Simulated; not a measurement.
`OCCC[SiH3]` + `NC(N)(F)F` → `NC(F)(F)N[SiH3]` + `CCCO`  (ligand exchange at the Si–C bond)

Computed with an electronic-structure code on PBE0-D4/def2-TZVP structures; ΔE is electronic, products minus reactants. CCSD(T)/CBS adds triple-zeta CCSD(T) − MP2 to the extrapolated MP2 energy (def2 sets, frozen cores). One conformer a species, not always the lowest.

| level | ΔE (kJ/mol) |
| --- | --- |
| MP2/def2-QZVPP | -55.9 |
| HF/CBS(def2) | -65.7 |

Question: What does CCSD(T)/CBS give? (Best estimate.)

Answer: Computed: -54.1 kJ/mol. The listed levels differ from it by -1.8, -11.6 kJ/mol.

Largest T1 diagnostic among the species: 0.011.

In def2-TZVPP, CCSD(T) changes the Hartree–Fock value by +10.9 kJ/mol (the triples alone add +1.3 kJ/mol) and MP2 changes it by +9.3 kJ/mol.

CCSD(T)/CBS has its own doubt, a few kJ/mol and more with outer-core shells, so smaller differences from it don't rank the levels.

Wall times of runs on species here: CCSD(T)/def2-TZVPP single point (4 runs), 83 s to 15 min each. They ran on 2 to 4 threads of various AMD EPYC, Arm Neoverse and Intel Xeon processors (where recorded). Some shared hosts; development build.
